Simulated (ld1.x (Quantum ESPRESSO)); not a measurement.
**PBE RRKJ dataset for Pb (Z = 82), scalar-relativistic all-electron reference.**

```
Element                 : lead (Pb)
Generator               : ld1.x (Quantum ESPRESSO) 7.5
Type                    : norm-conserving RRKJ (Kleinman–Bylander form)
Functional              : PBE
Relativity              : scalar-relativistic
Frozen core             : [Xe] 4f14
Valence charge          : 14
Reference configuration : 5d10 6s2 6p0 (charge +2)
Partial waves           : 6p (bound, empty): rc 1.10 bohr; 5d (bound): rc 1.95 bohr; 6s (bound): rc 1.70 bohr
Local potential         : the s channel
Core correction         : a·sin(br)/r model core inside 1.05 bohr
rho0                    : 0.01
```

All-electron outer shells of the reference configuration (PBE, scalar-relativistic, ld1.x):

```json
{"shell": "5p", "level (eV)": "-102.61", "outermost node (bohr)": "0.49", "outermost maximum (bohr)": "0.88"}
{"shell": "5d", "level (eV)": "-37.85", "outermost node (bohr)": "0.52", "outermost maximum (bohr)": "1.07"}
{"shell": "6s", "level (eV)": "-27.44", "outermost node (bohr)": "1.01", "outermost maximum (bohr)": "1.93"}
{"shell": "6p", "level (eV)": "-17.17", "outermost node (bohr)": "1.18", "outermost maximum (bohr)": "2.41"}
```

**Question.** Does this generation succeed?

**Answer.** No. ld1.x (Quantum ESPRESSO) 7.5 stopped with "compute_phi: phi has nodes before r_c": the RRKJ expansion in Bessel functions gave a pseudo-wave with a node inside its radius. The 6p radius of 1.10 bohr lies inside the outermost node of the all-electron wave at 1.18 bohr. Before that it printed "This function has    1 nodes for 0 < r <    1.098".

Run time: the run behind this lasted 0.11 s of wall time on one thread (processor not recorded).
